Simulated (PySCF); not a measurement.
nickel atom (Ni), triplet.

Here is a job for PySCF.
```python
from pyscf import gto, scf, dft

mol = gto.Mole()
mol.atom = '''
    Ni    0.000000    0.000000    0.000000
'''
mol.basis = '6-31g**'
mol.charge = 0
mol.spin = 2
mol.verbose = 4
mol.build()

mf = dft.UKS(mol)
mf.xc = 'pbe0'
mf.kernel()
```

Question: What is the computed number of basis functions (PBE0/6-31G** in PySCF)?

Answer: 34
